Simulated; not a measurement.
A set of 12 reactions (redistribution), with CCSD(T)/CBS values in kJ/mol:

| reaction | ΔE |
| --- | --- |
| `C[SiH](C)[AlH][NH2]` + `CBBC` → `CB[BH][AlH][NH2]` + `C[SiH](C)C` | -51.0 |
| `O[SiH](O)O[SiH](F)F` + `C=C[SiH](O)[SiH2]O` → `C=C[SiH](O)[SiH](O)O` + `O[SiH2]O[SiH](F)F` | 9.8 |
| `CO[SiH2]N[SiH2]Cl` + `BC` → `CO[SiH2]C` + `BN[SiH2]Cl` | -55.4 |
| `[CH3][GeH]` + `CN(C)BF` → `[CH3][Ge][F]` + `BN(C)C` | 6.3 |
| `O[Si](O)(O)Cl` + `O[SiH2][SiH](F)Cl` → `O[Si](O)(Cl)[SiH](F)Cl` + `O[SiH2]O` | 4.9 |
| `OCSP` + `O=C=N[SiH3]` → `O=C=NP` + `OCS[SiH3]` | 55.3 |
| `CC(=O)[Te][SiH3]` + `OB(O)[O][GeH3]` → `OB(O)[Te][SiH3]` + `CC(=O)[O][GeH3]` | 45.0 |
| `[CH3][GeH]([CH3])[Cl]` + `C=C([SiH3])NC` → `[CH3][Ge]([CH3])([CH3])[Cl]` + `C=C(N)[SiH3]` | -72.9 |
| `N[B]([GeH3])CF` + `C=CC(=C)[TeH]` → `C=CB(N)CF` + `C=[C]([GeH3])[TeH]` | -12.5 |
| `C[NH][AlH][O][SiH3]` + `C[S][Sn][Cl]` → `C[NH][AlH][Cl]` + `C[S][Sn][O][SiH3]` | 42.7 |
| `SB(Cl)Br` + `[NH2][In]([F])[F]` → `FB(Cl)Br` + `[NH2][In]([F])[SH]` | -98.6 |
| `[CH3][GeH]` + `[OH][In]([OH])[Cl]` → `[CH3][Ge][Cl]` + `[OH][InH][OH]` | -34.3 |

Computed with an electronic-structure code on PBE0-D4/def2-TZVP structures; ΔE is electronic, products minus reactants. CCSD(T)/CBS is the MP2 limit (def2-TZVPP, def2-QZVPP) plus CCSD(T) − MP2 in def2-TZVPP, frozen cores. This one scheme is used for every species. DFT in def2-TZVPP. B3LYP here is the variant with VWN-RPA as its local correlation; programs differ in this. Elements past krypton have def2 core potentials. For Br, Ge, In, Sn, Te outer-core shells are correlated without core-valence functions, which leaves a few kJ/mol of doubt a bond. Scalar relativity is left out up to krypton. One conformer a species, not always the lowest. Close contacts that the SMILES don't draw, and that count in the energies: H···B 1.32 Å in `CB[BH][AlH][NH2]`.

**Question.** Give the mean, mean absolute and largest difference (level minus CCSD(T)/CBS, kJ/mol) for: PBE-D4, r2SCAN-D4, PBE0-D4, B3LYP-D4, ωB97X-V, PBE, PBE0, HF/def2-TZVPP, MP2/def2-TZVPP, SCS-MP2/def2-TZVPP, CCSD/def2-TZVPP, CCSD(T)/def2-TZVPP, MP2/def2-QZVPP, SCS-MP2/def2-QZVPP. (Best estimate.)

**Answer.** The program gave:
```json
{"level": "PBE-D4", "mean": "-1.4", "mean absolute": "5.6", "largest": "12.1"}
{"level": "r2SCAN-D4", "mean": "-0.2", "mean absolute": "3.2", "largest": "-7.3"}
{"level": "PBE0-D4", "mean": "0.1", "mean absolute": "4.2", "largest": "-10.4"}
{"level": "B3LYP-D4", "mean": "2.1", "mean absolute": "4.7", "largest": "20.3"}
{"level": "ωB97X-V", "mean": "0.3", "mean absolute": "3.7", "largest": "17.7"}
{"level": "PBE", "mean": "-1.6", "mean absolute": "5.5", "largest": "11.4"}
{"level": "PBE0", "mean": "-0.2", "mean absolute": "5.0", "largest": "-11.4"}
{"level": "HF/def2-TZVPP", "mean": "9.0", "mean absolute": "15.5", "largest": "80.1"}
{"level": "MP2/def2-TZVPP", "mean": "-2.6", "mean absolute": "2.7", "largest": "-13.1"}
{"level": "SCS-MP2/def2-TZVPP", "mean": "-0.2", "mean absolute": "1.8", "largest": "6.7"}
{"level": "CCSD/def2-TZVPP", "mean": "1.4", "mean absolute": "4.4", "largest": "16.7"}
{"level": "CCSD(T)/def2-TZVPP", "mean": "-0.2", "mean absolute": "2.3", "largest": "5.5"}
{"level": "MP2/def2-QZVPP", "mean": "-2.4", "mean absolute": "3.0", "largest": "-15.7"}
{"level": "SCS-MP2/def2-QZVPP", "mean": "0.0", "mean absolute": "1.8", "largest": "4.6"}
```

The largest T1 diagnostic in the set is 0.017, for `[OH][InH][OH]` (customary mark 0.02).

CCSD(T)/CBS is a level of theory with its own doubt, and the functionals carry their triple-zeta basis error, so these figures describe this set and don't rank the functionals.

Wall times of runs on species here (4 to 15 atoms): PBE-D4/def2-TZVPP single point (47 runs), 0.95 to 7.5 s each on 2 to 4 threads, plus one NVIDIA H100 GPU for 7 of the runs; B3LYP-D4/def2-TZVPP single point (47 runs), 1.3 to 11 s each on 2 to 4 threads, plus one NVIDIA H100 GPU for 7 of the runs; wB97X-V/def2-TZVPP single point (47 runs), 2.7 to 18 s each on 2 to 4 threads, plus one NVIDIA H100 GPU for 7 of the runs; CCSD(T)/def2-QZVPP single point (7 runs), 6.5 s to 4 min each on one NVIDIA H100 GPU, with 2 threads; PBE0-D4/def2-TZVP relaxation (47 runs), 6 s to 2 min each on 2 to 4 threads, plus one NVIDIA H100 GPU for 7 of the runs; PBE0-D4/def2-TZVP vibrational analysis (29 runs), 27 s to 5 min each on 2 to 4 threads, plus one NVIDIA H100 GPU for 2 of the runs. They ran on various AMD EPYC, Arm Neoverse and Intel Xeon processors (where recorded). Some hosts and some GPUs were shared with other jobs. The program was a development build.
